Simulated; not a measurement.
An input meant for trans-[Cr(NH3)2(acac)2]+ (C10H20CrN2O4⁺) (charge 1, quartet; atoms displaced at random, 0.15 Å in each coordinate).

```yaml
crystal:
  periodic: [false, false, false]
  atoms:
    - {symbol: Cr, position_ang: [-0.056051, 0.025276, 0.299319]}
    - {symbol: N, position_ang: [-0.342064, -0.243770, 1.751010]}
    - {symbol: H, position_ang: [-0.877447, -0.952478, 2.315335]}
    - {symbol: H, position_ang: [-0.777150, 0.662610, 2.427340]}
    - {symbol: H, position_ang: [0.772834, -0.205299, 2.576391]}
    - {symbol: N, position_ang: [-0.018879, 0.037629, -2.250921]}
    - {symbol: H, position_ang: [1.307228, 0.619852, -2.512241]}
    - {symbol: H, position_ang: [-0.738312, 0.589833, -2.560457]}
    - {symbol: H, position_ang: [0.486767, -0.895428, -2.390333]}
    - {symbol: O, position_ang: [1.978775, 0.050260, 0.221218]}
    - {symbol: C, position_ang: [2.605637, 0.705107, -0.023261]}
    - {symbol: C, position_ang: [3.993775, 0.591835, -0.089035]}
    - {symbol: C, position_ang: [2.353464, 2.428392, -0.018664]}
    - {symbol: C, position_ang: [1.089339, 2.490320, 0.265561]}
    - {symbol: C, position_ang: [0.694782, 3.922206, -0.202727]}
    - {symbol: O, position_ang: [0.147707, 2.014912, 0.029698]}
    - {symbol: H, position_ang: [4.899964, 1.299903, -0.188964]}
    - {symbol: H, position_ang: [4.636721, -0.123134, 1.047656]}
    - {symbol: H, position_ang: [4.087307, -0.219436, -0.921433]}
    - {symbol: H, position_ang: [3.164885, 3.047274, -0.265818]}
    - {symbol: H, position_ang: [1.474761, 4.581589, -0.212275]}
    - {symbol: H, position_ang: [0.151353, 4.979321, 1.151482]}
    - {symbol: H, position_ang: [-0.075254, 4.264664, -0.732672]}
    - {symbol: O, position_ang: [-1.964000, 0.245603, 0.222525]}
    - {symbol: C, position_ang: [-3.151173, -0.912057, 0.149320]}
    - {symbol: C, position_ang: [-4.156434, -0.699777, 0.210027]}
    - {symbol: C, position_ang: [-2.541603, -2.199586, 0.317834]}
    - {symbol: C, position_ang: [-1.163562, -2.473333, -0.324297]}
    - {symbol: C, position_ang: [-0.619965, -4.276182, 0.147234]}
    - {symbol: O, position_ang: [0.054828, -2.060221, -0.146934]}
    - {symbol: H, position_ang: [-4.755882, -1.432669, 0.015780]}
    - {symbol: H, position_ang: [-4.370267, 0.189761, 0.652727]}
    - {symbol: H, position_ang: [-4.679563, -0.137403, -0.933286]}
    - {symbol: H, position_ang: [-3.220994, -3.010234, 0.114182]}
    - {symbol: H, position_ang: [-1.524507, -4.837670, -0.171618]}
    - {symbol: H, position_ang: [-0.184177, -4.381281, 0.822150]}
    - {symbol: H, position_ang: [-0.291489, -4.436041, -1.012583]}
basis:
  gaussian: {orbitals: def2-SVPD, fitting: {mean_field: def2-universal-jkfit}}
total_charge: 1
magnetization: {spin_polarized: true, initial_magnetization: 3}
hamiltonian: {xc: {name: BHLYP}, pseudopotentials: {relativity: scalar}}
scf: {omitted_lower_state_checks: [starts]}
relax: {f_tol: 0.0001, max_steps: 2}
```

```sh
$ dft run in.yaml --threads 2 --pin off --events-out ev --progress --plain --max-ram 22528MiB --backend cuda --devices 0, --max-vram 18GiB
```

It prints (some lines left out):

```
Functional definition: BHLYP
1836 factors; integrals over basis functions are off by at most 4.4e-1 eV
mean field evaluation 1: about -50309.2197 eV, gradient 1.0e2 eV
mean field evaluation 2: about -49820.1584 eV, gradient 2.9e2 eV
mean field evaluation 4: about -50354.2222 eV, gradient 4.0e1 eV
mean field evaluation 8: about -50361.2589 eV, gradient 2.0e0 eV
mean field evaluation 16: about -50361.3026 eV, gradient 3.3e-2 eV
mean field evaluation 32: about -50361.3029 eV, gradient 1.7e-3 eV
mean field -50361.30287370 eV, -1850.7437444914 hartree, gradient 5.5e-6 eV, S^2 3.807441; 0 other end points of the search recorded, 0 dependent functions left out
reference -50361.30323771 eV, -1850.7437578683 hartree; 76, 73 occupied and 450, 453 virtual orbitals, 1836 factors
relax step   1: F+E_penalty+E_count = -50361.30287370 eV  Δ(F+E_penalty+E_count) = +0.000e0 eV  max|allowed force component| = 5.562e1 eV/Å  Δτ_max = 0.0000 Å  (109 SCF iters, accepted)
1836 factors; integrals over basis functions are off by at most 4.0e-1 eV
mean field -50396.18614111 eV, -1852.0256809239 hartree, gradient 1.4e-5 eV, S^2 3.765720; 0 other end points of the search recorded, 0 dependent functions left out
reference -50396.18649200 eV, -1852.0256938190 hartree; 76, 73 occupied and 450, 453 virtual orbitals, 1836 factors
relax step   2: F+E_penalty+E_count = -50396.18614111 eV  Δ(F+E_penalty+E_count) = -3.488e1 eV  max|allowed force component| = 1.609e1 eV/Å  Δτ_max = 0.1950 Å  (67 SCF iters, accepted)
Error: geometry relaxation did not converge after 2 steps: max|allowed force component| = 1.61e1 eV/Å (threshold 1.0e-4). Raise `relax.max_steps` over both its present limit and 2, loosen `relax.f_tol`, or start from a geometry closer to equilibrium. Where this run's directory can be resumed (`checkpoint.write`), a resume goes on for up to `relax.max_steps` more
```

Task: What is wrong with this run?

Result: The relaxation is allowed too few steps for its threshold. The SCF steps converged, but the relaxation ran out of steps.

The calculation behind this (37 atoms in its input) lasted 27 s of wall time on one NVIDIA H100 GPU, with 2 threads of AMD EPYC 7R13. The host and GPU were shared with other jobs. The program was a development build.
